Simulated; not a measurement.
Results of a calculation; reference values are marked as such.
Species: Am59+. Configuration: [Kr].

Code: a radial shooting solver on a logarithmic mesh with Libxc functionals. Model: non-relativistic Kohn-Sham, LDA (Slater exchange, Perdew-Wang correlation), spin-unpolarised, spherical densities, point nucleus; relativity is left out, which matters for an element this heavy.

Energy parts (Ry):
| part | energy |
|---|---|
| total | -49777.8795 |
| kinetic | 49770.5928 |
| electron-nucleus | -107757.7838 |
| Hartree | 8826.6442 |
| exchange-correlation | -617.3327 |

Orbitals (lengths in bohr, moments of r in powers of bohr; <r^-3> diverges for s and p1/2):
[
 {"orbital": "1s", "occ.": "2", "eigenvalue (Ry)": "-8137.244", "<r^-3>": "-"},
 {"orbital": "2s", "occ.": "2", "eigenvalue (Ry)": "-1624.922", "<r^-3>": "-"},
 {"orbital": "2p", "occ.": "6", "eigenvalue (Ry)": "-1582.655", "<r^-3>": "31160"},
 {"orbital": "3s", "occ.": "2", "eigenvalue (Ry)": "-585.7332", "<r^-3>": "-"},
 {"orbital": "3p", "occ.": "6", "eigenvalue (Ry)": "-565.7973", "<r^-3>": "7411"},
 {"orbital": "3d", "occ.": "10", "eigenvalue (Ry)": "-529.3749", "<r^-3>": "1352"},
 {"orbital": "4s", "occ.": "2", "eigenvalue (Ry)": "-291.1351", "<r^-3>": "-"},
 {"orbital": "4p", "occ.": "6", "eigenvalue (Ry)": "-282.0083", "<r^-3>": "2577"},
 {"orbital": "4d", "occ.": "0", "eigenvalue (Ry)": "-265.9541", "<r^-3>": "457.5"},
 {"orbital": "5s", "occ.": "0", "eigenvalue (Ry)": "-173.8676", "<r^-3>": "-"}
]

The highest occupied level is 4p at -3836.9 eV. For comparison, the ionisation energy in NIST's Atomic Spectra Database is 3956 eV (theoretical). In exact Kohn-Sham theory the highest level is minus the ionisation energy; the functional's error, spin-orbit coupling or QED terms that a run lacks, the filling of open shells and the uncertainty of a tabulated value can all part the two. Summed over all electrons, <r^2> = 1.314 bohr^2, which gives a Langevin (diamagnetic) susceptibility term of -1.04 x 10^-6 cm^3/mol.

Cost: the run behind this needed 0.06 s of wall time on one thread (processor not recorded).
